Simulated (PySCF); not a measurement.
Correlation energy of Br⁺ (bromine, charge +1)

[Ar] 3d10 4s2 4p3 5s1, high-spin 5S determinant (an excited configuration). All numbers are calculated (PySCF 2.14, a scalar-relativistic core potential, in aug-cc-pVTZ-PP with one added diffuse shell each of s, d, f type with ECP10MDF (7s5p5d3f, 68 functions)). Frozen: 3s2 3p6 3d10; 6 electrons correlated.

```csv
level,correlation energy (mhartree)
CCSD,-109.27
(T),-3.55
CCSD(T),-112.82
```

Diagnostics: T1 = 0.012, D1 = 0.0409, largest double amplitude 0.034.

Task: Is a single reference adequate?

Result: Yes, within this model without spin-orbit coupling: T1 lies below 0.03 and no double amplitude reaches 0.07.
